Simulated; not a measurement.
Results at the PBE0-D4/def2-TZVP geometry: LUMO energy (PBE/def2-TZVPP) -1.59 eV; LUMO energy (ωB97M-V/def2-TZVPP) 0.84 eV; size of the dipole moment (ωB97M-V/def2-TZVPP) 6.20 D.

Each molecule was computed in one conformer, which needn't be the lowest.

(1) Which molecule gave them?
A. `[OH][Al-]([OH])([OH])[AsH3+]`
B. `[NH3+][Ga-]([Cl])([Cl])[Cl]`
C. `C[B-](C)([NH3+])O`
D. `[CH3][InH-]([CH3])[SH2+]`

Results:

(1) B. The others give `[OH][Al-]([OH])([OH])[AsH3+]`: -0.80, 1.60, 2.63; `[CH3][InH-]([CH3])[SH2+]`: -1.30, 1.02, 2.51; `C[B-](C)([NH3+])O`: -0.65, 1.56, 4.51.

Wall times of runs on species here: PBE0-D4/def2-TZVP vibrational analysis (4 runs), 2.8 to 7.5 min each. They ran on 4 to 8 threads of AMD EPYC or Arm Neoverse V2 (where recorded). Some shared hosts; development build.
